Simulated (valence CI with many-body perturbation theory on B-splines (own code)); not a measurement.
The numbers below are computed, except where a source is named.
**Sensitivity of CI+MBPT for Fr15+**

Method: relativistic CI+MBPT: four valence electrons over a frozen Dirac-Fock core [Xe] 4f14, radial functions for each j: 6 s, 6 p, 5 d, 5 f, 1 g, with the one-electron correlation potential Σ1, the two-electron term Σ2, the three-electron term Σ3, Breit, model QED; selected CI, second order for the rest, scaled by the run's own slope (own B-spline code, finite nucleus).

No measured levels were compared; by estimate terms of the open shell hold to 2 to 4 % of their energy, and close levels can change places. Only levels of the ground parity were solved; by the run's estimate the other parity begins above the list, which can be wrong where configurations are misplaced.

The reference run has the lowest level (5d3/2^4) J=0 and an ionisation energy of 325.300 eV. Its largest variational space holds 9812 state functions.

Levels are named by their leading jj configuration (3d3/2^4 stands for four electrons in 3d with j = 3/2), which in mixed levels can hold well under half, so a name can repeat and another be missing. Letters in brackets count levels of one name in rising energy.

Changed runs:
A. averaging of valence orbitals over low configurations on → off
B. scale of Σ1 1 → 0; orbitals per symmetry with explicit Σ2 and valence Breit (the others get mean screening factors) 5 → 4
C. highest l with Σ1, explicit Σ2 and valence Breit (higher l get mean screening factors) 3 → 1; logarithmic knot step 0.27 → 0.4
D. scale of Σ1 1 → 3 (bad on purpose)

Excitation energies of the reference run in cm⁻¹, and shifts in cm⁻¹:

| Level | Reference | A | B | C | D |
| --- | --- | --- | --- | --- | --- |
| (5d3/2^3 5d5/2) J=1 | 37093 | +12 | -1060 | -1066 | +2072 |
| (5d3/2^3 5d5/2) J=2 | 54462 | +15 | -1286 | -1589 | +2494 |
| (5d3/2^3 5d5/2) J=4 | 56947 | +15 | -1079 | -758 | +2135 |
| (5d3/2^3 5d5/2) J=3 | 60990 | +14 | -1242 | -1625 | +2420 |
| (5d3/2^2 5d5/2^2) J=0 | 89541 | +15 | -2032 | -2817 | +4047 |
| (5d3/2^2 5d5/2^2) J=4 [a] | 93598 | +24 | -2124 | -1910 | +4189 |
| (5d3/2^2 5d5/2^2) J=2 [a] | 94252 | +11 | -1894 | -2588 | +3759 |
| (5d3/2^2 5d5/2^2) J=3 [a] | 96208 | +22 | -2048 | -2406 | +4050 |
| (5d3/2^2 5d5/2^2) J=5 | 103706 | +27 | -2105 | -1482 | +4157 |
| (5d3/2^2 5d5/2^2) J=1 | 107315 | +12 | -2144 | -3236 | +4238 |
| (5d3/2^2 5d5/2^2) J=6 | 109199 | +31 | -2131 | -1006 | +4208 |
| (5d3/2^2 5d5/2^2) J=4 [b] | 115333 | +23 | -2136 | -2368 | +4244 |
| Ionisation energy (eV) | 325.300 | +0.0037 | -2.030 | +0.825 | +4.103 |

Cost: 5 timed runs behind this needed 27 to 61 s of wall time each (median 56 s), on one thread of Arm Neoverse V2. The hosts were shared with other jobs.
